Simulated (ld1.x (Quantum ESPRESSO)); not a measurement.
## Building the TM potential for Mn (PBE, scalar-relativistic).

ld1.x (Quantum ESPRESSO) 7.5 input, shortened:

```
&input
   title='Mn', zed=25., rel=1, dft='PBE', iswitch=3,
   config='[Ar] 3d5 4s1.5 4p0.5'
 /
 &inputp
   pseudotype=2, tm=.true., lloc=-2, rcloc=1.25,
   nlcc=.true.
 /
3
3S  1  0   2.00   0.00  1.40  1.40  0.0
3P  2  1   6.00   0.00  0.95  0.95  0.0
3D  3  2   5.00   0.00  1.20  1.20  0.0
 &test
   configts(1)='3s2 3p6 3d5 4s1.5 4p0.5'
 /
```

Occupied shells without a wave of their own: 4p, 4s. They enter only through the test configuration that unscreens the potential, and ld1.x also counts them in the model core charge.

All-electron outer shells of the reference configuration (PBE, scalar-relativistic, ld1.x):

| shell | level (eV) | outermost node (bohr) | outermost maximum (bohr) |
| --- | --- | --- | --- |
| 2s | -744.76 | 0.08 | 0.23 |
| 2p | -631.00 | – | 0.19 |
| 3s | -86.73 | 0.34 | 0.74 |
| 3p | -55.44 | 0.31 | 0.75 |
| 3d | -7.59 | – | 0.76 |
| 4s | -5.63 | 1.05 | 2.47 |
| 4p | -1.77 | 1.16 | 3.34 |

Q: Estimate the cutoffs (Ry, on a coarse ladder) from which the occupation-weighted sum of valence levels, in a spherical-Bessel basis at the reference potential, stays within 10 and 1 mRy of its value at 400 Ry.

A: 140 Ry and 230 Ry.

Q: Does the potential have ghost states?

A: No extra level below or beside the all-electron valence levels (s, p, d, f tested).

Q: Tests: 3s2 3p6 3d5 4s2 4p0; 3s2 3p6 3d5 4s1 4p0; 3s2 3p6 3d5 4s0 4p0; 3s1 3p6 3d5 4s2 4p0; 3s2 3p6 3d4 4s0 4p0; 3s2 3p6 3d5 4s1.5 4p0; 3s2 3p6 3d5 4s1 4p1. Which has the largest error in its energy relative to the reference configuration, and how large is it?

A: 3s2 3p6 3d4 4s0 4p0, with -4212 meV (all-electron minus pseudo) on +54.64 eV.

ld1.x takes every shell without a wave as core, so the model core holds the 4p, 4s electrons as well and exchange and correlation see them twice. This cancels in the reference configuration, but the file is broken for other ones, and its errors say nothing about a proper core correction.

Cost: the calculation behind this took 2.3 s of wall time on one thread (processor not recorded).
